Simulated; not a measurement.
Ionisation ladder of francium, from Fr I to Fr XXII. Each ion is in the ground configuration listed by NIST, and IE = E(next ion) - E(this ion). Calculated with a radial shooting solver on a logarithmic mesh with Libxc functionals: Dirac Kohn-Sham, relativistic LDA (MacDonald-Vosko exchange, VWN5 correlation), spin-unpolarised, spherical densities, finite nucleus; open shells fill j = l - 1/2 first; Fermi nuclear charge, rms radius 5.6951 fm.

species            configuration  E (hartree)  IE, Delta-SCF (eV)  -e(HOMO) (eV)   HOMO  <r> HOMO (bohr)  IE, NIST (eV)       kind  error (eV)
Fr I                    [Rn] 7s1  -24250.9898               4.177          2.328  7s1/2             5.41          4.073       exp.      +0.104
Fr II                       [Rn]  -24250.8363              20.874         16.355  6p3/2             2.32             22  semi-emp.      -1.526
Fr III                  [Hg] 6p5  -24250.0692              30.345         25.507  6p3/2             2.22             34  semi-emp.      -3.155
Fr IV                   [Hg] 6p4  -24248.9540              40.381         35.277  6p3/2             2.14             39     theory      +1.281
Fr V                    [Hg] 6p3  -24247.4701              50.890         45.563  6p3/2             2.07             50     theory      +0.890
Fr VI                   [Hg] 6p2  -24245.5999              68.740         62.701  6p1/2             1.83             67     theory      +1.740
Fr VII                  [Hg] 6p1  -24243.0737              81.057         74.842  6p1/2             1.79             80     theory      +1.057
Fr VIII                     [Hg]  -24240.0949              109.73         102.79  6s1/2             1.60            106     theory        +3.7
Fr IX         [Xe] 4f14 5d10 6s1  -24236.0623              123.74         116.71  6s1/2             1.57            120     theory        +3.7
Fr X              [Xe] 4f14 5d10  -24231.5148              179.97         169.28  5d5/2             1.01            179     theory        +1.0
Fr XI              [Xe] 4f14 5d9  -24224.9008              201.74         190.76  5d5/2            0.993            200     theory        +1.7
Fr XII             [Xe] 4f14 5d8  -24217.4871              224.05         212.80  5d5/2            0.977            222     theory        +1.9
Fr XIII            [Xe] 4f14 5d7  -24209.2535              246.88         235.38  5d5/2            0.962            245     theory        +1.9
Fr XIV             [Xe] 4f14 5d6  -24200.1810              270.20         258.46  5d5/2            0.948            269     theory        +1.2
Fr XV              [Xe] 4f14 5d5  -24190.2514              294.00         282.02  5d5/2            0.934            293     theory        +1.0
Fr XVI             [Xe] 4f14 5d4  -24179.4470              325.18         312.74  5d3/2            0.902            324     theory        +1.2
Fr XVII            [Xe] 4f14 5d3  -24167.4967              350.37         337.70  5d3/2            0.890            349     theory        +1.4
Fr XVIII           [Xe] 4f14 5d2  -24154.6210              375.97         363.10  5d3/2            0.878            375     theory        +1.0
Fr XIX             [Xe] 4f14 5d1  -24140.8042              401.99         388.92  5d3/2            0.867            400     theory        +2.0
Fr XX                  [Xe] 4f14  -24126.0313              513.30         499.09  5p3/2            0.797            530     theory       -16.7
Fr XXI    [Kr] 4d10 4f14 5s2 5p5  -24107.1680              541.91         527.55  5p3/2            0.790            560     theory       -18.1
Fr XXII   [Kr] 4d10 4f14 5s2 5p4  -24087.2531              570.81         556.32  5p3/2            0.783            590     theory       -19.2

Reference values: NIST Atomic Spectra Database (exp. = measured, semi-emp. = semi-empirical, theory = theoretical value adopted there). Errors are taken from the NIST values before rounding. The ionisation energy per charge of the ion left behind rises most, in proportion, at Fr II ([Rn]), from 4.177 to 10.437 eV. Against the entries that are not theoretical the mean signed error is -4.6 % and the largest -9.4 %. Spin polarisation and multiplet splitting are left out, so open shells lie too high by an amount that depends on their filling.

Beside tabulated values, note that spin-unpolarised runs miss the spin-polarisation part of the exchange energy of open shells.

Run times: 23 timed runs behind this took 0.14 to 0.2 s of wall time each (median 0.16 s), on one thread (processor not recorded).
